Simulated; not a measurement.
Reactions of `C[SiH3]`.

Program: an electronic-structure code. Geometries: PBE0-D4/def2-TZVP. ΔE: electronic, gas phase. CCSD(T)/CBS is the MP2 limit (def2-TZVPP, def2-QZVPP) plus CCSD(T) − MP2 in def2-TZVPP, frozen cores. This one scheme is used for every species, atoms too. DFT in def2-TZVPP. B3LYP here is the variant with VWN-RPA as its local correlation; programs differ in this. No spin–orbit coupling; open shells (•) take unrestricted orbitals. Bonds to Br, Se are less sure, by a few kJ/mol each and by 10 to 20 or more in all where they break to atoms, as the def2 sets lack core-valence functions. Scalar relativity is left out up to krypton. One conformer a species, not always the lowest.

| reaction | B3LYP-D4 (kcal/mol) | MP2/CBS(def2) (kcal/mol) | ωB97M-V (kcal/mol) | B2PLYP (kcal/mol) | CCSD(T)/CBS(def2) (kcal/mol) |
| --- | --- | --- | --- | --- | --- |
| `C[SiH3]` + `F[C](F)F`• → `C[SiH2]`• + trifluoromethane | -14.4 | -17.6 | -15.2 | -15.0 | -16.4 |
| `C[SiH3]` + `CO[SiH](N)Cl` → `CO[Si](N)([SiH3])Cl` + CH₄ | -2.8 | -0.4 | -0.3 | -0.5 | -1.4 |
| `C[SiH3]` + H• → `[CH2][SiH3]`• + H₂ | -3.5 | 3.8 | 0.1 | -1.5 | -1.0 |
| `C[SiH3]` + H• → `C[SiH2]`• + H₂ | -14.3 | -9.6 | -10.5 | -12.6 | -12.0 |
| `C[SiH3]` + `NC(Cl)=[Se]` → `[SiH3]NC(Cl)=[Se]` + CH₄ | -13.2 | -14.6 | -12.2 | -12.8 | -13.4 |
| `C[SiH3]` + `OC1=CC1` → `COC1=CC1` + SiH₄ | 17.3 | 20.1 | 18.9 | 17.9 | 18.9 |
| `C[SiH3]` + `C=C(N)Br` → `C=C(Br)N[SiH3]` + CH₄ | -14.2 | -15.0 | -13.2 | -13.6 | -14.0 |
| `C[SiH3]` + `C#CN` → `C#CN[SiH3]` + CH₄ | -14.3 | -14.8 | -13.1 | -14.1 | -13.8 |
| `C[SiH3]` + `B1CN1` → `[SiH3]N1BC1` + CH₄ | -19.3 | -19.8 | -17.9 | -19.1 | -18.8 |
| `C[SiH3]` + `O[SiH](O)S` → `O[SiH](O)S[SiH3]` + CH₄ | -17.3 | -18.6 | -16.7 | -16.4 | -17.2 |

Largest T1 diagnostic: 0.016, for `NC(Cl)=[Se]`.

Wall times of runs on species here (2 to 14 atoms): PBE0-D4/def2-TZVPP single point (22 runs), 0.05 to 5.5 s each on 2 to 4 threads, plus one NVIDIA H100 GPU for one of the runs; PBE0-D4/def2-TZVP vibrational analysis (19 runs), 0.15 s to 2.9 min each on 2 to 4 threads. They ran on various AMD EPYC, Arm Neoverse and Intel Xeon processors (where recorded). Some hosts and some GPUs were shared, and the program was a development build.
